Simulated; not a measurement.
A set of 12 reactions (isomerisation), with CCSD(T)/CBS values in kJ/mol:

| reaction | ΔE |
| --- | --- |
| `N/C=C/C=O` → `CC1(O)C=N1` | 131.8 |
| `CBCOC` → `CBCCO` | -46.4 |
| `N#CC1=CCCCC1` → `Cc1ccccc1N` | -67.8 |
| `C[Se]C=N` → `CNC=[Se]` | -39.8 |
| `[CH3][AlH][SiH2][AlH2]` → `C[SiH2][AlH][AlH2]` | 24.3 |
| `C[Se]C=N` → `CC(=N)[SeH]` | -28.2 |
| `C#CC(C)C` → `C=C/C=C\C` | -57.0 |
| `CC1(O)C=N1` → `CC(N)=C=O` | -69.8 |
| `C[N]1[CH2][GeH2]1` → `C[CH2][Ge][NH2]` | -193.5 |
| `CC(C)B(N)C(C)C` → `BN(C(C)C)C(C)C` | 90.2 |
| `C#CC(C)C` → `CC#CCC` | -13.0 |
| `COCC#N` → `CC1=C(O)N1` | 225.8 |

Calculated with an electronic-structure code (gas phase, PBE0-D4/def2-TZVP geometries, no zero-point term in ΔE). CCSD(T)/CBS adds triple-zeta CCSD(T) − MP2 to the extrapolated MP2 energy (def2 sets, frozen cores). This one scheme is used for every species. Double bonds are as drawn, so ΔE can hold a change between cis and trans. DFT in def2-TZVPP. B3LYP here is the variant with VWN-RPA as its local correlation; programs differ in this. For Ge, Se outer-core shells are correlated without core-valence functions, which leaves a few kJ/mol of doubt a bond. Scalar relativity is left out up to krypton. One conformer a species, not always the lowest.

Q: Give the mean, mean absolute and largest difference (level minus CCSD(T)/CBS, kJ/mol) for: PBE-D4, r2SCAN-D4, PBE0-D4, B3LYP-D4, PBE0, B3LYP, HF/def2-TZVPP, MP2/def2-TZVPP, SCS-MP2/def2-TZVPP, CCSD(T)/def2-TZVPP, MP2/def2-QZVPP, SCS-MP2/def2-QZVPP, HF/CBS(def2), CCSD/CBS(def2). (An estimate is asked.)

A: the program gave:
```tsv
level	mean	mean absolute	largest
PBE-D4	-6.9	13.6	-38.8
r2SCAN-D4	-4.1	12.4	-31.3
PBE0-D4	-5.9	10.9	-29.6
B3LYP-D4	-4.2	11.7	33.2
PBE0	-5.6	11.3	-29.7
B3LYP	-3.4	12.4	35.2
HF/def2-TZVPP	4.3	14.8	50.6
MP2/def2-TZVPP	2.1	4.2	13.0
SCS-MP2/def2-TZVPP	4.9	6.7	20.2
CCSD(T)/def2-TZVPP	2.8	3.9	11.3
MP2/def2-QZVPP	0.5	4.4	-14.6
SCS-MP2/def2-QZVPP	3.4	4.4	13.6
HF/CBS(def2)	4.1	14.5	48.8
CCSD/CBS(def2)	1.1	2.6	8.2
```

The largest T1 diagnostic in the set is 0.016, for `CNC=[Se]` (customary mark 0.02).

CCSD(T)/CBS is a level of theory with its own doubt, and the functionals carry their triple-zeta basis error, so these figures describe this set and don't rank the functionals.

Wall-clock times of runs on species here (9 to 24 atoms): PBE-D4/def2-TZVPP single point (21 runs), 1.2 to 4.7 s each on 2 to 4 threads, plus one NVIDIA H100 GPU for 4 of the runs; r2SCAN-D4/def2-TZVPP single point (21 runs), 1.9 to 7 s each on 2 to 4 threads, plus one NVIDIA H100 GPU for 4 of the runs; PBE0-D4/def2-TZVP relaxation (21 runs), 10 to 70 s each on 2 to 4 threads, plus one NVIDIA H100 GPU for 4 of the runs; PBE0-D4/def2-TZVP vibrational analysis (13 runs), 64 s to 5.5 min each on 2 to 4 threads. They ran on various AMD EPYC, Arm Neoverse and Intel Xeon processors (where recorded). Some hosts and some GPUs were shared, so the times are rough. The program was a development build.
